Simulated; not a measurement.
Saddle point of CH8OSSi, closed shell (CH₆OSSi ([CH3][O][SiH2][SH]) + H₂ → CH₆OSi ([CH3][O][SiH3]) + H₂S; bonds formed: Si1–H8, S2–H7; bonds broken: Si1–S2, H7–H8), PBE0-D4/def2-TZVP structure:

```
12
angstrom
Si 0.0411 -0.7254 -0.4033
S 0.2831 -2.6684 1.1078
O -0.4590 0.7562 -0.9463
C 0.1082 1.9701 -0.5225
H 1.5177 -0.7252 -0.4735
H -0.8613 -1.5288 -1.2460
H -0.0941 -0.9718 1.3828
H -0.2710 -0.0704 1.1671
H -1.0277 -2.9574 1.1677
H 1.1765 2.0228 -0.7634
H -0.4057 2.7874 -1.0307
H -0.0078 2.1109 0.5604
```

Energies are electronic, without zero-point energy. Barriers and step energies count from the start structure reached by relaxing down the imaginary mode; all methods use the PBE0-D4 structures, on which another method's saddle can fall below an end. Computed with an electronic-structure code (basis: def2-TZVPP, with def2-QZVPP for the basis limit); correlated methods freeze the cores. B3LYP uses VWN-RPA correlation. Extrapolation: Hartree–Fock as exp(−7.88 √X), correlation as X^−2.97.

```tsv
method	barrier (kcal/mol)	step energy (kcal/mol)
SPW92	36.23	10.61
PBE-D4	44.48	12.22
BLYP-D4	?	11.37
r2SCAN-D4	48.13	12.25
B97M-V	50.68	10.81
PBE0-D4	?	11.52
B3LYP-D4	52.53	10.70
r2SCAN0-D4	50.82	11.60
BHLYP-D4	57.38	9.79
CAM-B3LYP-D4	54.08	9.59
wB97X-V	54.54	10.41
wB97M-V	53.30	10.64
B2PLYP	54.17	10.47
PBE-QIDH	52.53	11.34
RPA on PBE	54.89	8.90
HF	?	7.28
MP2	54.83	12.21
CCSD	57.28	9.21
CCSD(T)	55.05	10.19
```

(1) Fill in the withheld barriers. (An estimate is asked for; the value comes from the calculation.)

T1 diagnostic: at most 0.013.

Results:

(1) Computed: HF 69.22; BLYP-D4 49.76; PBE0-D4 48.58 kcal/mol. Each is the energy of the saddle less that of the start structure, by the same method.

For comparison, the barrier by CCSD(T) at an estimated basis limit (MP2 extrapolated from triple and quadruple zeta, plus CCSD(T) − MP2 in triple zeta) is 54.35 kcal/mol.

Labels in which every atom is bracketed show which atoms are joined, not bond orders.

For scale, one of the runs: CCSD(T)/def2-TZVPP, 258 basis functions, launched by `dft run in.yaml --threads 4 --pin off --events-out ev --progress --plain --max-ram 9574MiB`. The run took 2.8 min on 4 CPU threads of an Arm Neoverse V1 (shared host), with 5.7 GiB of host memory at its peak.
